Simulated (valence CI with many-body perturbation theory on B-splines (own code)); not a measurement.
The numbers below are computed, except where a source is named.
Ladder of approximations for Lr

Method: configuration interaction combined with many-body perturbation theory (CI+MBPT): three valence electrons over a frozen Dirac-Fock core [Rn] 5f14, a basis of 9 s, 9 p, 10 d, 8 f, 5 g, 3 h, 1 i functions for each j, with the one-electron correlation potential Σ1, the two-electron term Σ2, the three-electron term Σ3, Breit, model QED; selected CI, second order for the rest, scaled by the run's own slope (own B-spline code, finite nucleus).

For open d shells near neutrality this method errs by about 400 cm⁻¹ on average, and by 1,000 to 3,000 in the worst levels.

Each rung adds one term. CI alone is the Dirac-Coulomb CI over the frozen core; QED comes last and gives the full result, which names the levels. Energies are above 7s²7p ²P°_1/2 on the same rung, in eV. A blank means that the level has no clear partner on that rung.

Names give the largest LS component (configuration and term), which can be under half, so a name can repeat, a term be missing and a line seem to break the LS rules; names also repeat where a configuration has a term twice. Letters in brackets count levels of one name in rising energy.

| Level | CI alone | Σ1 | Σ2 | Σ3 | Breit | QED | Full |
| --- | --- | --- | --- | --- | --- | --- | --- |
| 6d7s² ²D_3/2 | 0.7904 | -0.3395 | -0.3249 | -0.0016 | -0.0186 | -0.0120 | 0.0938 |
| 6d7s² ²D_5/2 | 1.048 | -0.1539 | -0.3233 | -0.0011 | -0.0229 | -0.0088 | 0.5382 |
| 7s²7p ²P°_3/2 | 0.9682 | +0.2113 | -0.0992 | +0.0032 | -0.0109 | +0.0011 | 1.074 |
| 6d7s7p ⁴F°_3/2 | 2.673 | -0.1273 | -0.0475 | -0.0027 | -0.0156 | -0.0278 | 2.452 |
| 7s²8s ²S_1/2 | 2.568 |  |  | -0.0035 | -0.0099 | +0.0069 | 2.559 |
| 6d7s7p ⁴F°_5/2 | 2.929 | -0.0688 | -0.0853 | +0.0010 | -0.0177 | -0.0277 | 2.731 |
| 7s7p² ⁴P_1/2 | 2.763 |  |  | +0.0101 | -0.0110 | -0.0232 | 2.958 |
| 6d²7s ⁴F_3/2 | 4.050 |  |  | -0.0002 | -0.0332 | -0.0351 | 2.992 |
| 6d²7s ⁴F_5/2 | 4.138 |  |  | -0.0003 | -0.0341 | -0.0344 | 3.112 |
| 6d7s7p ⁴D°_1/2 |  |  | -0.2878 | -0.0043 | -0.0163 | -0.0188 | 3.143 |
| 6d7s7p ⁴D°_3/2 |  |  | -0.2733 | -0.0053 | -0.0189 | -0.0234 | 3.232 |
| 6d7s7p ⁴F°_7/2 | 3.372 | +0.1030 | -0.1208 | +0.0026 | -0.0234 | -0.0256 | 3.308 |
| 6d²7s ⁴F_7/2 | 4.237 | -0.2727 | -0.5642 | -0.0007 | -0.0372 | -0.0331 | 3.329 |
| 6d7s7p ⁴P°_5/2 | 3.491 | +0.0636 | -0.1601 | -0.0099 | -0.0218 | -0.0260 | 3.336 |
| 7s²8p ²P°_1/2 |  |  | -0.3077 | -0.0035 | -0.0136 | -0.0043 | 3.348 |
| 6d²7s ⁴P_3/2 |  |  |  | +0.0103 | -0.0232 | -0.0250 | 3.464 |
| 7s²8p ²P°_3/2 |  |  | -0.3080 | -0.0039 | -0.0130 | +0.0012 | 3.503 |
| 7s²7d ²D_5/2 [a] |  |  |  | +0.0006 | -0.0188 | -0.0125 | 3.520 |
| 7s²7d ²D_3/2 | 3.555 | +0.3387 | -0.3320 | -0.0016 | -0.0135 | +0.0025 | 3.549 |

The middle columns are the shifts that each term adds.

Problem. How does the ionisation energy move along the ladder, and which term matters most?

Solution. CI alone 4.9550, + Σ1 5.3375, + Σ2 4.9954, + Σ3 4.9915, + Breit 4.9810, + QED 4.9880 eV. The largest step is Σ1, 0.3825 eV. NIST lists 4.96 ± 0.05 eV (measured).

Run time: the run behind this took 3.4 min of wall time on one thread of Intel Xeon at 2.3 GHz. The host was shared, so the time is rough.
